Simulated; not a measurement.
Consider the formal exchange of groups at a B–S bond: `FB(F)S` + propene → `C=CCB(F)F` + H₂S.

Calculated with an electronic-structure code (gas phase, PBE0-D4/def2-TZVP geometries, no zero-point term in ΔE). CBS: MP2 limit from def2 TZ/QZ plus the TZ coupled-cluster correction, frozen cores. This one scheme is used for every species. DFT in def2-TZVPP. B3LYP here is the variant with VWN-RPA as its local correlation; programs differ in this. Each species was taken in one conformer, which may not be the lowest.

**Question.** Is it downhill or uphill in electronic energy at CCSD(T)/CBS, and by how much? (An estimate is asked.)

**Answer.** The calculation gave: Uphill: ΔE = +51.3 kJ/mol.

**Question.** What do these levels give: revPBE-D4, B3LYP-D4, r2SCAN0-D4, CAM-B3LYP, SCS-MP2/def2-QZVPP, CCSD/CBS(def2)? (An estimate is asked.)

**Answer.** The program gave: revPBE-D4 59.1, B3LYP-D4 54.7, r2SCAN0-D4 56.0, CAM-B3LYP 52.8, SCS-MP2/def2-QZVPP 53.5, CCSD/CBS(def2) 49.9 kJ/mol.

**Question.** What do rigid-rotor, harmonic-oscillator terms from PBE0-D4/def2-TZVP frequencies (298.15 K, 1 bar) make of the CCSD(T)/CBS value? (Best estimate.)

**Answer.** The calculation gave: ΔZPE = -10.4 kJ/mol, ΔH = +44.0 kJ/mol, ΔS = 0 J/(mol·K), ΔG = +44.0 kJ/mol. Modes under 50 cm⁻¹ make the entropy rough.

Largest T1 diagnostic among the species: 0.013.

From BLYP to BHLYP (50 % exact exchange), in def2-TZVPP and without D4, ΔE moves by −4.7 kJ/mol. Leaving LDA and LC-ωPBE aside and taking each functional with its dispersion term where it has one, the values, not all of them listed here, spread over 7.6 kJ/mol, from CAM-B3LYP-D4 to revPBE-D4. LDA lies −4.4 kJ/mol from PBE without D4. At CCSD(T), def2-SVP lies +4.0 kJ/mol from the extrapolated value and def2-TZVPP +0.4 kJ/mol.

Wall-clock times of runs on species here (3 to 11 atoms): revPBE-D4/def2-TZVPP single point (4 runs), 0.15 to 1.1 s each; PBE-D4/def2-TZVPP single point (4 runs), 0.2 to 1.3 s each; B3LYP-D4/def2-TZVPP single point (4 runs), 0.25 to 2.2 s each; r2SCAN0-D4/def2-TZVPP single point (4 runs), 0.55 to 2.1 s each; MP2/def2-QZVPP single point (2 runs), 7.5 to 12 s each; PBE0-D4/def2-TZVP vibrational analysis (4 runs), 2.9 to 80 s each. They ran on 2 to 4 threads of AMD EPYC 7R13 or AMD EPYC 9R45 (where recorded). Some hosts were shared, and the program was a development build.
